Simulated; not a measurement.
The same path of Cl2Sn + H4Si (8 atoms, charge 0, multiplicity 1) was run twice with different band settings. Lost on the way: H4–Si5. Made: Sn1–H4, Sn1–Si5.

Method: RKS B3LYP-D4/def2-SVP.

Relaxed end points:

```xyz
8
Properties=species:S:1:pos:R:3
Sn -0.082 -0.749 -2.339
Cl 0.226 -2.516 -0.704
Cl -2.357 -0.137 -1.800
H 0.666 0.732 -0.489
Si 0.431 0.668 1.002
H -0.869 0.002 1.247
H 1.569 -0.077 1.598
H 0.415 2.078 1.486
```

```xyz
8
Properties=species:S:1:pos:R:3
Sn 0.020 -0.292 -1.144
Cl 0.206 -2.659 -1.107
Cl -2.187 0.190 -1.876
H 1.061 0.244 -2.400
Si 0.204 0.522 1.301
H -0.867 -0.165 2.071
H 1.549 0.161 1.826
H 0.013 1.999 1.329
```

Common settings: movable images 5; climbing image yes; spring 5.0 eV/Å²; optimiser quadratic models (default); start path through a guess of the saddle point; iteration limit 60; end points relaxed.

| run | force threshold |
| --- | --- |
| 1 | 0.05 eV/Å |
| 2 | 0.2 eV/Å |

Task: What does each run give, and how far can it be trusted?

Result: Run 1: converged after 30 iterations, highest image 2.897 eV above the first end. Neighbouring images differ by up to 1.5 eV, so the band resolves the path poorly. A vibrational analysis at the climbing image gives one clearly imaginary mode, 903i cm⁻¹: a first-order saddle point.
Run 2: converged after 16 iterations, highest image 2.901 eV above the first end. The threshold of 0.2 eV/Å is loose, so the images may lie well off the minimum-energy path. Neighbouring images differ by up to 1.9 eV, so the band resolves the path poorly. The order of the stationary point at the top wasn't checked.
The orbitals stay closed-shell, which can raise the energy where a bond breaks towards radicals; this wasn't checked here.

Wall time of the runs: B3LYP-D4/def2-SVP relaxation (2 runs, 8 atoms), 20 to 29 s each; B3LYP-D4/def2-SVP vibrational analysis, 66 s; B3LYP-D4/def2-SVP path search (2 runs, 8 atoms), 2.7 to 4.8 min each. They ran on 2 threads of AMD EPYC 9R14 (Zen 4). Launch command: `dft run input.yaml --threads 2 --pin off --max-ram 3072MiB --backend cpu --events-out ev --progress --plain --runs-dir out`. Each time covers all that its run computed. The hosts were shared with other jobs. The program was a development build.
